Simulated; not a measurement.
CH₂BBrF₂. The species carries charge 0 and has multiplicity 1. The bonds changed during the relaxation, so this is another structure than the one it started from. All single points use the PBE0-D4/def2-TZVP geometry.

```xyz
7

B     0.700   -0.325    0.327
C    -0.442    0.159   -0.599
F    -1.430   -0.570   -1.006
F    -0.464    1.289   -1.226
Br   -0.758    0.586    1.628
H     0.717   -1.494    0.547
H     1.677    0.355    0.329
```

(1) What is the dipole moment at B3LYP/def2-TZVPP? (Best estimate.)

(2) And with PBE, r2SCAN, ωB97M-V? (An estimate is asked.)

(3) Give the Mulliken charges with B3LYP, r2SCAN, ωB97M-V in def2-TZVPP. (Estimate.)

## Answers

(1) The program gave: 1.13 D, with components (-0.31, 0.03, -1.08) D in this frame, pointing from negative to positive charge.

(2) The calculation gave: PBE 1.16 D, r2SCAN 1.21 D, ωB97M-V 1.27 D.

(3) The calculation gave: 
| atom | B3LYP | r2SCAN | ωB97M-V |
| --- | --- | --- | --- |
| B1 | -0.31 | -0.25 | -0.45 |
| C2 | 0.54 | 0.53 | 0.53 |
| F3 | -0.10 | -0.10 | -0.09 |
| F4 | -0.10 | -0.10 | -0.09 |
| Br5 | -0.12 | -0.11 | -0.10 |
| H6 | 0.04 | 0.02 | 0.10 |
| H7 | 0.04 | 0.02 | 0.10 |

B3LYP here is the variant with VWN-RPA as its local correlation; programs differ in this.

Wall-clock times of runs on this molecule (7 atoms): PBE0-D4/def2-TZVPP single point, 4.4 s; B97M-V/def2-TZVPP single point, 9 s; wB97M-V/def2-TZVPP single point, 13 s; PBE0-D4/def2-TZVP relaxation, 55 s; PBE0-D4/def2-TZVP vibrational analysis, 2.7 min. They ran on 4 threads of Intel Xeon at 2.5 GHz. The hosts were shared with other jobs. The program was a development build.
